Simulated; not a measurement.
Values are calculated unless marked as measured or tabulated.
Kinetic energies: the exact non-interacting value of the Kohn-Sham orbitals and orbital-free approximations, in hartree. Species: S15+ 1s1; Tc33+ [Ne]; Ir74+ [He] 2s1; B3+ [He]. Code: a radial shooting solver on a logarithmic mesh with Libxc functionals. Model: non-relativistic Kohn-Sham, exchange-only B88, spin-polarised, spherical densities, point nucleus. Every spin shell is full or empty, so the densities are truly spherical. Functionals are evaluated on that one density, not self-consistently.

functional,S15+,Tc33+,Ir74+,B3+
exact,127.957,3336.21,6591.49,21.9700
Thomas-Fermi,117.39,3132.5,5934.3,19.956
von Weizsacker,127.96,1878.8,6081.0,21.970
TF + vW,245.35,5011.3,12015,41.926
TF + vW/9,131.61,3341.3,6609.9,22.397
TF + vW/5,142.98,3508.3,7150.5,24.350
LC94,130.95,3362.6,6597.2,22.301
APBEK,130.74,3364.8,6593.8,22.273
revAPBEK,131.89,3375.4,6646.8,22.469
Perdew 92,131.64,3341.7,6611.3,22.402
Thakkar,131.19,3351.0,6608.3,22.353
LKT,208.24,4302.9,10168,35.478
PG1,198.89,4127.2,9697.3,33.843
DePristo-Kress,131.86,3363.8,6578.4,22.408
Ernzerhof,136.68,3368.1,6796.0,23.211

Run times: 4 timed runs behind this took 0.07 to 0.14 s of wall time each, on one thread (processor not recorded).
